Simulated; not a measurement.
Stepwise reaction of `[CH3][Al]([CH3])[OH]` with water, as a gas-phase model of exchange steps in deposition or etching. ΔE in kJ/mol.

Calculated with an electronic-structure code (gas phase, PBE0-D4/def2-TZVP geometries, no zero-point term in ΔE). CCSD(T)/CBS is the MP2 limit (def2-TZVPP, def2-QZVPP) plus CCSD(T) − MP2 in def2-TZVPP, frozen cores. This one scheme is used for every species. Functionals use def2-TZVPP. B3LYP here is the variant with VWN-RPA as its local correlation; programs differ in this. Each species was taken in one conformer, which may not be the lowest.

| step | reaction | PBE-D4 | B3LYP-D4 | ωB97M-V | CCSD(T)/CBS |
| --- | --- | --- | --- | --- | --- |
| 1 | `[CH3][Al]([CH3])[OH]` + H₂O → `[CH3][Al]([OH])[OH]` + CH₄ | -137.5 | -149.7 | -144.8 | -144.1 |

(1) Give the row of step 2, `[CH3][Al]([OH])[OH]` + H₂O → `[OH][Al]([OH])[OH]` + CH₄. (An estimate is asked.)

(2) By hand: ΔE of the 2 steps together at CCSD(T)/CBS.

Answers

(1) The calculation gave: 
```tsv
step	reaction	PBE-D4	B3LYP-D4	ωB97M-V	CCSD(T)/CBS
2	`[CH3][Al]([OH])[OH]` + H₂O → `[OH][Al]([OH])[OH]` + CH₄	-126.6	-139.3	-134.8	-135.2
```

(2) (-144.1) + (-135.2) = -279.3 kJ/mol, or -139.6 kJ/mol a step.

In ΔE each step is higher than the one before. All are downhill at CCSD(T)/CBS. PBE-D4 differs from CCSD(T)/CBS by 6.6 to 8.6 kJ/mol a step. Isolated molecules leave out the surface, adducts and barriers. Largest T1 diagnostic: 0.012.

Wall-clock times of runs on species here (3 to 11 atoms): PBE-D4/def2-TZVPP single point (5 runs), 0.25 to 5.5 s each; PBE0-D4/def2-TZVP vibrational analysis (5 runs), 0.8 s to 4.7 min each. They ran on 2 to 4 threads of Arm Neoverse V1 or Intel Xeon Platinum 8375C (where recorded). Some hosts were shared with other jobs. The program was a development build.
